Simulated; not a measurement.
Question: All-electron atom: No XCIX in [He] 2s2. All-electron calculation, scalar-relativistic Kohn-Sham, PBEsol, spin-polarised, spherical densities, finite nucleus; Fermi nuclear charge, rms radius 5.9 fm (estimated from 0.836 A^(1/3) + 0.57 fm). Program: a radial shooting solver on a logarithmic mesh with Libxc functionals. Some entries of the table are withheld. Estimate them.

orbital,occ.,eigenvalue (eV),<1/r> (bohr^-1)
1s,2,(1),(2)
2s,2,-42014.57,36.70
2p,0,(3),28.71
3s,0,(4),(5)

Answer: 
(1) 1s eigenvalue (eV): -164575.9
(2) 1s <1/r> (bohr^-1): 150.1
(3) 2p eigenvalue (eV): -36152.96
(4) 3s eigenvalue (eV): -17617.89
(5) 3s <1/r> (bohr^-1): 14.78

Run time: the calculation behind this took 0.07 s (wall time) on one thread (processor not recorded).
